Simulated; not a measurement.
Isolated molecules relaxed with PBE0-D4/def2-TZVP; ΔE leaves out vibrations. CCSD(T)/CBS adds triple-zeta CCSD(T) − MP2 to the extrapolated MP2 energy (def2 sets, frozen cores). This one scheme is used for every species. Functionals use def2-TZVPP. B3LYP here is the variant with VWN-RPA as its local correlation; programs differ in this. Each species was taken in one conformer, which may not be the lowest. Close contacts that the SMILES don't draw, and that count in the energies: O···B 1.66 Å in `BC(=O)N=C`.

`C=NC(=O)OBCl` + BH₃ → `BC(=O)N=C` + `OBCl`  (formal exchange of groups at a C–O bond)

Question: Is it downhill or uphill in electronic energy at CCSD(T)/CBS, and by how much? (Estimate.)

Answer: the program gave: Downhill: ΔE = -36.5 kJ/mol.

Question: What do these levels give: B3LYP-D4, ωB97X-V, PBE-QIDH, LC-ωPBE, SCS-MP2/def2-TZVPP, CCSD/def2-TZVPP? (Best estimate.)

Answer: The calculation gave: B3LYP-D4 -38.7, ωB97X-V -33.0, PBE-QIDH -42.7, LC-ωPBE -49.4, SCS-MP2/def2-TZVPP -27.3, CCSD/def2-TZVPP -27.0 kJ/mol.

Largest T1 diagnostic among the species: 0.018.

Leaving LDA and LC-ωPBE aside and taking each functional with its dispersion term where it has one, the values, not all of them listed here, spread over 46.6 kJ/mol, from PBE-D4 to BHLYP-D4. LDA lies −13.0 kJ/mol from PBE without D4. In def2-TZVPP, CCSD(T) changes the Hartree–Fock value by −45.8 kJ/mol (the triples alone add −6.1 kJ/mol) and MP2 changes it by −50.7 kJ/mol.

Wall-clock times of runs on species here (4 to 10 atoms): PBE-D4/def2-TZVPP single point (4 runs), 0.65 to 2.4 s each; B3LYP-D4/def2-TZVPP single point (4 runs), 0.55 to 4.7 s each; wB97X-V/def2-TZVPP single point (4 runs), 1.3 to 8 s each; PBE0-D4/def2-TZVP vibrational analysis (4 runs), 3.5 s to 2.3 min each. They ran on 2 to 4 threads of Arm Neoverse V2 or virtual AMD Turin (where recorded). Some hosts were shared with other jobs. The program was a development build.
